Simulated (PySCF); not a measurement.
HClGeO (SMILES [OH][Ge][Cl]), singlet, geometry from GFN2-xTB; HF/def2-SVP, IEF-PCM(water) (PySCF).

Starting point, a job that works:

PySCF was given this input:
```python
from pyscf import gto, scf, solvent

mol = gto.M(
    atom='''
Ge    0.02009740   -0.30254719    0.58220443
Cl    0.36825682    1.33830141   -0.76305111
O    -0.73002257   -1.35422463   -0.64464306
H    -1.06330205   -2.23581677   -0.50152847
''',
    basis='def2-svp',
    verbose=4,
)

mf = scf.RHF(mol)
mf = mf.PCM()
mf.with_solvent.method = 'IEF-PCM'
mf.with_solvent.eps = 78.3553
mf.kernel()
```

It converges to -2609.91458 Eh.

Edit:
```diff
 mf = mf.PCM()
-mf.with_solvent.method = 'IEF-PCM'
+mf.with_solvent.method = 'IEFPCM-SMD'
 mf.with_solvent.eps = 78.3553
```

Problem. Predict the outcome of the edited job.

Solution. The model's name is misspelt. The program stops before any SCF cycle: `RuntimeError: Unknown implicit solvent model: IEFPCM-SMD`.

Edit:
```diff
 mf.with_solvent.method = 'IEF-PCM'
-mf.with_solvent.eps = 78.3553
+mf.with_solvent.eps = 'water'
 mf.kernel()
```

Problem. What happens when this is run?

Solution. Eps was given the solvent's name. The program stops before any SCF cycle: `TypeError: unsupported operand type(s) for -: 'str' and 'float'`.
